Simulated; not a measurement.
The cluster Si2C4⁺, relaxed as a doublet with UKS PBE-D4/def2-SVP, starting from the GFN2-xTB geometry. Force threshold 0.02 eV/Å.

The structure comes from a short search, and lower isomers may exist.

Start:

Cartesian coordinates in Å:
```
Si -2.299 2.339 -1.732
Si 2.319 -2.346 1.696
C -1.187 1.201 -0.877
C 1.181 -1.198 0.889
C -0.420 0.419 -0.294
C 0.405 -0.415 0.318
```

```tsv
step	energy (eV)	largest force component (eV/Å)	SCF passes
1	-19868.8078	2.680	94
2	-19868.8821	0.593	65
3	-19868.8870	0.086	82
4	-19868.8873	0.002	64
```

Force components are those of the run's own axes.

End:

Cartesian coordinates in Å:
```
Si -2.3155 2.3490 -1.7251
Si 2.3195 -2.3506 1.7175
C -1.2056 1.2228 -0.8948
C 1.2042 -1.2223 0.8975
C -0.4146 0.4199 -0.3051
C 0.4120 -0.4189 0.3100
```

By distances, no bond broke or formed. The bond that changes most is C3–C5, from 1.24 to 1.27 Å (atoms count from 1).

No frequencies were taken in this run, so the end may be a saddle point.

It took 16 s on 4 threads of Arm Neoverse V2 on a shared host.
